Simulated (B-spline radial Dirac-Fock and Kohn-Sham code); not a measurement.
The computed values come from a radial B-spline solver: relaxed Dirac-Fock hole states (ΔSCF) with Breit and QED corrections and a finite nucleus. Free atoms and ions in their tabulated ground configurations, energies from the vacuum level.

Problem. Order these levels by binding energy, lowest first.
A. Sb⁶⁺ 4s
B. Pa³⁺ 5p1/2
C. Po⁷⁺ 5p1/2
D. Ac³⁺ 4f5/2
E. Cf⁶⁺ 5p3/2
F. Mo⁶⁺ 3d5/2

Solution. C (232.6 eV), A (251.5 eV), B (276.9 eV), F (326.7 eV), D (347.3 eV), E (354.8 eV).
